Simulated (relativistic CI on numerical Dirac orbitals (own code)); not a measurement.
# What each ingredient does to the levels of Pa LXXX

Base calculation: Dirac-Coulomb-Breit CI, orbitals from a KLI potential per configuration, a model potential for QED, unscaled Slater integrals.

Configuration list (outside the closed core [Ne]): 3s2, 3s 3p, 3p2, 3s 3d, 3d2, 3p 3d, 3p 4s, 3d 4s, 3s 4s, 3s 4p, 3s 4d, 3s 4f, 3s 5s, 3s 5p, 4s2, 3s 5d. Levels of other configurations are missing.

The lowest level and the first level of each name with at least 55 % of one term (blank where a level has no safe partner in the second run):

| Level | Base (eV) | Shift (eV) |
| --- | --- | --- |
| 3s2 1S_0 | 0.00 | 0.00 |
| 3s 3p 3P°_0 | 198.28 | -3.90 |
| 3s 3p 3P°_1 | 220.03 | -3.13 |
| 3p2 3P_0 | 470.01 | -6.11 |
| 3s 3p 3P°_2 | 1208.41 | -3.81 |
| 3s 3p 1P°_1 | 1257.22 | -1.54 |
| 3p2 3P_1 | 1460.54 | -3.82 |
| 3s 3d 3D_1 | 1485.90 | -4.36 |
| 3p 3d 3F°_2 | 1697.84 | -4.38 |
| 3s 3d 3D_3 | 1701.12 | -4.34 |
| 3s 3d 1D_2 | 1723.12 | -7.34 |
| 3p2 3P_2 | 2479.10 | -4.44 |
| 3p2 1S_0 | 2505.08 | -1.90 |
| 3p 3d 3P°_0 | 2740.39 | -4.70 |
| 3p 3d 3P°_1 | 2740.63 | -4.67 |
| 3p 3d 3F°_4 | 2927.34 | -4.32 |
| 3p 3d 3D°_3 | 2965.32 | -4.22 |
| 3p 3d 1P°_1 | 2982.44 | -5.90 |
| 3d2 3F_2 | 2990.57 | -4.75 |
| 3d2 3P_0 | 3026.71 | -6.08 |
| 3d2 3F_3 | 3200.25 | -4.40 |
| 3d2 1G_4 | 3219.22 | -4.40 |

At this charge energies of transitions that change n are usually good to better than 1 %, and those within a shell (Δn = 0) to a few per cent.

(1) One thing was changed in a second run, which moved the levels as shown. Which?
A. Breit term removed
B. configuration mixing switched off
C. QED terms removed
D. valence Slater integrals scaled by 0.9

Results:

(1) B. Configuration mixing switched off. Without mixing, levels that were pushed by configurations of the same parity and J return to their single-configuration places.

LS names give the leading component of a level, which can be under half, so a name can repeat, a term be missing and a line seem to break the LS rules.

Cost: of two timed runs behind this, the shorter took 0.84 s of wall time and the longer 1 s, on one thread (processor not recorded).
